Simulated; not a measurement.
Reactions of AlF2H3Si (`F[SiH](F)[AlH2]`).

Gas-phase electronic energies from the program, PBE0-D4/def2-TZVP geometries. CCSD(T)/CBS is the MP2 limit (def2-TZVPP, def2-QZVPP) plus CCSD(T) − MP2 in def2-TZVPP, frozen cores. This one scheme is used for every species. Functionals use def2-TZVPP. For Ga, Se outer-core shells are correlated without core-valence functions, which leaves a few kJ/mol of doubt a bond. Scalar relativity is left out up to krypton. One conformer a species, not always the lowest.

```json
{"reaction": "`F[SiH](F)[AlH2]` + `[SiH3]S` → `[AlH2][S][SiH3]` + `F[SiH2]F`", "CCSD(T)/CBS(def2) (kJ/mol)": "-147"}
{"reaction": "`F[SiH](F)[AlH2]` + `CF` → `FC[SiH](F)[AlH2]` + H–F", "CCSD(T)/CBS(def2) (kJ/mol)": "?"}
{"reaction": "`F[SiH](F)[AlH2]` + `C[Si](O)(F)F` → `C[Si](F)(F)[O][AlH2]` + `F[SiH2]F`", "CCSD(T)/CBS(def2) (kJ/mol)": "-185"}
{"reaction": "`F[SiH](F)[AlH2]` + `CN[SiH2]O` → `CN([SiH2]O)[SiH](F)F` + `[AlH3]`", "CCSD(T)/CBS(def2) (kJ/mol)": "-102"}
{"reaction": "`F[SiH](F)[AlH2]` + `C[SeH]` → `C[Se][AlH2]` + `F[SiH2]F`", "CCSD(T)/CBS(def2) (kJ/mol)": "-144"}
{"reaction": "`F[SiH](F)[AlH2]` + `O[SiH](O)O` → `O[SiH](O)O[SiH](F)F` + `[AlH3]`", "CCSD(T)/CBS(def2) (kJ/mol)": "?"}
{"reaction": "`F[SiH](F)[AlH2]` + `[OH][Ga]([OH])[CH2]F` → `FC[SiH](F)[AlH2]` + `[OH][Ga]([OH])[F]`", "CCSD(T)/CBS(def2) (kJ/mol)": "70"}
{"reaction": "`F[SiH](F)[AlH2]` + `C=N` → `C=N[SiH](F)F` + `[AlH3]`", "CCSD(T)/CBS(def2) (kJ/mol)": "-70"}
{"reaction": "`F[SiH](F)[AlH2]` + `BN` → `BN[SiH](F)F` + `[AlH3]`", "CCSD(T)/CBS(def2) (kJ/mol)": "?"}
{"reaction": "`F[SiH](F)[AlH2]` + `CCCS` → `CCC[S][AlH2]` + `F[SiH2]F`", "CCSD(T)/CBS(def2) (kJ/mol)": "-136"}
```

Q: Fill in the missing values. (Best estimate.)

A: The calculation gave: `F[SiH](F)[AlH2]` + `CF` → `FC[SiH](F)[AlH2]` + H–F: +164.5 kJ/mol; `F[SiH](F)[AlH2]` + `O[SiH](O)O` → `O[SiH](O)O[SiH](F)F` + `[AlH3]`: -157.3 kJ/mol; `F[SiH](F)[AlH2]` + `BN` → `BN[SiH](F)F` + `[AlH3]`: -81.1 kJ/mol.

Largest T1 diagnostic: 0.014, for `[OH][Ga]([OH])[F]`.

Wall times of runs on species here (2 to 14 atoms): PBE0-D4/def2-TZVPP single point (24 runs), 0.15 to 7.5 s each on 2 to 4 threads, plus one NVIDIA H100 GPU for 2 of the runs; PBE0-D4/def2-TZVP vibrational analysis (19 runs), 1.2 s to 3.3 min each on 2 to 4 threads, plus one NVIDIA H100 GPU for one of the runs. They ran on various AMD EPYC, Arm Neoverse and Intel Xeon processors (where recorded). Some hosts and some GPUs were shared, and the program was a development build.
